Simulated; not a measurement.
`OC[SiH]1C[SiH2]1` + `OCO` → `OCC(O)O` + `C1[SiH2][SiH2]1`  (formal exchange of groups at a C–Si bond)

Isolated molecules relaxed with PBE0-D4/def2-TZVP; ΔE leaves out vibrations. CBS: MP2 limit from def2 TZ/QZ plus the TZ coupled-cluster correction, frozen cores. This one scheme is used for every species. Functionals use def2-TZVPP. One conformer a species, not always the lowest. Close contacts that the SMILES don't draw, and that count in the energies: H···Si 1.64 Å in `OC[SiH]1C[SiH2]1`.

Task: Is it downhill or uphill in electronic energy at CCSD(T)/CBS, and by how much? (Estimate.)

Result: the program gave: Downhill: ΔE = -44.7 kJ/mol.

Task: What do these levels give: PBE0-D4, B2PLYP, PBE, PBE0, MP2/def2-TZVPP, SCS-MP2/def2-TZVPP, CCSD/def2-TZVPP, CCSD(T)/def2-TZVPP, SCS-MP2/def2-QZVPP, HF/CBS(def2), MP2/CBS(def2), CCSD/CBS(def2)? (Estimate.)

Result: The calculation gave: PBE0-D4 -39.0, B2PLYP -44.2, PBE -32.4, PBE0 -42.7, MP2/def2-TZVPP -46.9, SCS-MP2/def2-TZVPP -49.7, CCSD/def2-TZVPP -48.3, CCSD(T)/def2-TZVPP -44.9, SCS-MP2/def2-QZVPP -50.0, HF/CBS(def2) -68.8, MP2/CBS(def2) -46.7, CCSD/CBS(def2) -48.2 kJ/mol.

Largest T1 diagnostic among the species: 0.014.

In def2-TZVPP, CCSD(T) changes the Hartree–Fock value by +24.9 kJ/mol (the triples alone add +3.5 kJ/mol) and MP2 changes it by +22.9 kJ/mol. The D4 term adds +6.4 kJ/mol with B3LYP and +3.7 kJ/mol with PBE0; it sums over pairs of atoms, weighted by their polarisabilities, and B3LYP, whose exchange is more repulsive, gets the larger term.

B3LYP here is the variant with VWN-RPA as its local correlation; programs differ in this.

Wall times of runs on species here (7 to 13 atoms): PBE0-D4/def2-TZVPP single point (4 runs), 1 to 4.2 s each; PBE0-D4/def2-TZVP relaxation (4 runs), 6 to 39 s each; MP2/def2-QZVPP single point (3 runs), 18 to 34 s each; CCSD(T)/def2-TZVPP single point (4 runs), 12 s to 3.9 min each. They ran on 2 to 4 threads of various AMD EPYC and Arm Neoverse processors. The hosts were shared, so the times are rough. The program was a development build.
